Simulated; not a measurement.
Energy profile

The step: C₃H₆ (C=CC) + AlH₃ → C₃H₉Al ([CH3][CH2][CH2][AlH2]); bonds formed: Al1–C5, H2–C6; bonds broken: Al1–H2 (atoms numbered as in the saddle structure below).

```
13
angstrom
Al 0.3144 -0.7086 1.5487
H -1.1354 -0.7152 0.7391
H 1.1363 -1.9901 1.1035
H 0.1051 -0.1136 3.0028
C 0.8744 0.8749 0.2493
C -0.3973 0.5445 -0.2303
C -0.5761 -0.2040 -1.5128
H 1.7431 0.5308 -0.3014
H 0.9971 1.7528 0.8720
H -1.2320 1.1653 0.0805
H 0.1788 -0.9849 -1.6200
H -1.5645 -0.6551 -1.5928
H -0.4439 0.5031 -2.3386
```

Electronic energies by CCSD(T) at an estimated basis limit (MP2 extrapolated from triple and quadruple zeta, plus CCSD(T) − MP2 in triple zeta), on PBE0-D4/def2-TZVP structures; C3H9Al, closed shell; no counterpoise correction. Computed with an electronic-structure code (basis: def2-TZVPP and def2-QZVPP); correlated methods freeze the cores. Extrapolation: Hartree–Fock as exp(−7.88 √X), correlation as X^−2.97.

Give the profile in eV, counted from the separated reactants. (To be estimated.)

By the calculation:
```json
{"point": "separated: AlH3 (Al1, H2, H3, H4; singlet) + C3H6 (linked as [CH2][CH][CH3]; C5, C6, C7, H8, H9, H10, H11, H12, H13; singlet)", "eV": "0.000"}
{"point": "start structure", "eV": "-0.573"}
{"point": "saddle", "eV": "-0.029"}
{"point": "end structure", "eV": "-1.290"}
```

T1 diagnostic: at most 0.015.

For scale, one of the runs: CCSD(T)/def2-TZVPP, 261 basis functions, launched by `dft run in.yaml --threads 4 --pin off --events-out ev --progress --plain --max-ram 9574MiB`. Hardware: 4 CPU threads of an Arm Neoverse V1, shared host. Wall time 2.1 min; peak host memory 6.1 GiB.
